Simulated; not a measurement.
**Nudged elastic band run: Si17H4Cl2**

Input file:

```yaml
crystal:
  lattice:
    - [7.67918, 0.0, 0.0]
    - [3.83959, 6.650365, 0.0]
    - [0.0, 0.0, 16.418765]
  atoms:
    - { symbol: H, position: [0.1666667, 0.1666667, 0.0609059] }
    - { symbol: H, position: [0.6666667, 0.1666667, 0.0609059] }
    - { symbol: H, position: [0.1666667, 0.6666667, 0.0609059] }
    - { symbol: H, position: [0.6666667, 0.6666667, 0.0609059] }
    - { symbol: Si, position: [0.1666667, 0.1666667, 0.1522648] }
    - { symbol: Si, position: [0.6666667, 0.1666667, 0.1522648] }
    - { symbol: Si, position: [0.1666667, 0.6666667, 0.1522648] }
    - { symbol: Si, position: [0.6666667, 0.6666667, 0.1522648] }
    - { symbol: Si, position: [-0.16654425, 0.33297105, 0.19718012] }
    - { symbol: Si, position: [0.33493407, 0.33251367, 0.20627446] }
    - { symbol: Si, position: [-0.16656815, 0.83359203, 0.19718952] }
    - { symbol: Si, position: [0.33196146, 0.83401982, 0.19276803] }
    - { symbol: Si, position: [-0.15829015, 0.31682892, 0.33929847] }
    - { symbol: Si, position: [0.34537291, 0.3272989, 0.3599401] }
    - { symbol: Si, position: [-0.15839201, 0.84158084, 0.33931729] }
    - { symbol: Si, position: [0.30515473, 0.84737628, 0.33162465] }
    - { symbol: Si, position: [-0.00010643, 7.754e-05, 0.40701543] }
    - { symbol: Si, position: [0.50636701, -0.02837839, 0.38618776] }
    - { symbol: Si, position: [-0.00551392, 0.50282398, 0.37904365] }
    - { symbol: Si, position: [0.50646354, 0.52186376, 0.38613933] }
    - { symbol: Si, position: [0.55023476, 0.72474595, 0.48613038] }
    - { symbol: Cl, position: [0.90451803, 0.54769792, 0.51118565] }
    - { symbol: Cl, position: [0.45622449, 0.77132583, 0.60487588] }
basis:
  ecutwfc: 500.0
kpoints:
  mp_grid: { grid: [2, 2, 1] }
hamiltonian:
  xc: r2scan
  pseudopotentials: { kind: paw, paw: { folder: soft_1 } }
scf:
  occupations: { method: fermi_dirac, width: 0.05 }
  lower_state_search: "off"
neb:
  images: 4
  f_tol: 0.05
  max_iterations: 9
  order_check: false
  climbing: immediate
  constraints: [{ sites: [0, 1, 2, 3, 4, 5, 6, 7] }]
  final_atoms:
    - { symbol: H, position: [0.16666666, 0.16666666, 0.06090592] }
    - { symbol: H, position: [0.66666664, 0.16666666, 0.06090592] }
    - { symbol: H, position: [0.16666666, 0.66666663, 0.06090592] }
    - { symbol: H, position: [0.66666664, 0.66666663, 0.06090592] }
    - { symbol: Si, position: [0.16666666, 0.16666666, 0.1522648] }
    - { symbol: Si, position: [0.66666664, 0.16666666, 0.1522648] }
    - { symbol: Si, position: [0.16666666, 0.66666663, 0.1522648] }
    - { symbol: Si, position: [0.66666664, 0.66666663, 0.1522648] }
    - { symbol: Si, position: [-0.16729421, 0.33264107, 0.20066342] }
    - { symbol: Si, position: [0.33465532, 0.33262996, 0.20065426] }
    - { symbol: Si, position: [-0.16782768, 0.83565387, 0.20530728] }
    - { symbol: Si, position: [0.33369952, 0.83260482, 0.18638655] }
    - { symbol: Si, position: [-0.14586483, 0.33231625, 0.34566553] }
    - { symbol: Si, position: [0.31358682, 0.33227721, 0.34564968] }
    - { symbol: Si, position: [-0.15694727, 0.81393104, 0.3550721] }
    - { symbol: Si, position: [0.33972342, 0.82049407, 0.32310397] }
    - { symbol: Si, position: [0.02270419, -0.01048801, 0.38718926] }
    - { symbol: Si, position: [0.48780737, -0.01056308, 0.38716327] }
    - { symbol: Si, position: [0.00391801, 0.49222457, 0.41677478] }
    - { symbol: Si, position: [0.50540827, 0.48918405, 0.37317619] }
    - { symbol: Si, position: [0.2701632, 0.95975286, 0.48484434] }
    - { symbol: Cl, position: [0.44623809, 0.60733899, 0.50356767] }
    - { symbol: Cl, position: [0.23581975, 1.02871331, 0.6068945] }
```

Run as:

```bash
$ dft run input.yaml --threads 2 --pin off --max-ram 5120MiB --backend cpu --events-out ev --progress --plain --runs-dir out
```

Output, in part (warnings, iteration lines):

```
NEB end point (image 5): max|allowed force component| = 4.958e-3 eV/Å (the criterion of neb.relax_end_points is 1.000e-2)
NEB iter   1: max|band force component| = 2.601e0 eV/Å  barrier→ = 2.3777 eV  barrier← = 2.4438 eV  CI = image 2  Δτ_max = 0.1991 Å  (64 SCF iters)
NEB iter   2: max|band force component| = 2.001e0 eV/Å  barrier→ = 2.1967 eV  barrier← = 2.2628 eV  CI = image 2  Δτ_max = 0.1993 Å  (38 SCF iters)
NEB iter   3: max|band force component| = 1.475e0 eV/Å  barrier→ = 1.9553 eV  barrier← = 2.0214 eV  CI = image 2  Δτ_max = 0.1990 Å  (35 SCF iters)
NEB iter   4: max|band force component| = 9.754e-1 eV/Å  barrier→ = 1.7251 eV  barrier← = 1.7912 eV  CI = image 2  Δτ_max = 0.1993 Å  (35 SCF iters)
NEB iter   5: max|band force component| = 5.141e-1 eV/Å  barrier→ = 1.5400 eV  barrier← = 1.6061 eV  CI = image 2  Δτ_max = 0.1997 Å  (37 SCF iters)
NEB iter   6: max|band force component| = 1.115e0 eV/Å  barrier→ = 1.4244 eV  barrier← = 1.4905 eV  CI = image 2  Δτ_max = 0.2000 Å  (39 SCF iters)
NEB iter   7: max|band force component| = 1.230e0 eV/Å  barrier→ = 1.3606 eV  barrier← = 1.4267 eV  CI = image 2  Δτ_max = 0.1995 Å  (40 SCF iters)
NEB iter   8: max|band force component| = 9.760e-1 eV/Å  barrier→ = 1.3329 eV  barrier← = 1.3990 eV  CI = image 2  Δτ_max = 0.2000 Å  (40 SCF iters)
NEB iter   9: max|band force component| = 6.799e-1 eV/Å  barrier→ = 1.3433 eV  barrier← = 1.4094 eV  CI = image 2  Δτ_max = 0.2000 Å  (37 SCF iters)
Error: NEB band did not converge after 9 iterations: max|band force component| = 6.80e-1 eV/Å (threshold 5.0e-2); raise `neb.max_iterations` in a new run, which can start from the last band evaluated (`neb.initial_path`, with `crystal.atoms` and `neb.final_atoms` set to its first and last images), …
```

The run ended unconverged. The band didn't meet its force threshold, so its energies are provisional: the largest band force was still 0.68 eV/Å, and over the last iterations the top moved between 1.33 and 1.36 eV. Neighbouring images lie up to 2.0 Å apart, so the band is torn or far too coarse. Inner images lie below an end point, which means an intermediate or an end that isn't the lowest structure nearby. Limits of this set-up: coarse k mesh, thin slab, slab without dipole correction, no dispersion correction for a molecule that may bind weakly.

Final band (atoms are numbered from 1 in the order of the input):

| image | path coordinate (Å) | energy (eV) | Si19–Cl22 (Å) | Si20–Si21 (Å) | Si17–Si21 (Å) |
| --- | --- | --- | --- | --- | --- |
| 0 | 0.00 | 0.00 | 2.25 | 2.40 | 3.88 |
| 1 | 2.04 | -0.69 | 2.09 | 2.55 | 2.46 |
| 2 | 4.05 | 1.34 | 3.87 | 2.85 | 2.73 |
| 3 | 4.97 | 1.18 | 3.83 | 3.51 | 2.57 |
| 4 | 5.89 | 0.36 | 3.82 | 3.64 | 2.47 |
| 5 | 6.81 | -0.07 | 4.17 | 3.63 | 2.41 |

The run took 37 min on 2 threads of Arm Neoverse V1, on a shared host, peak memory 3.5 GiB.
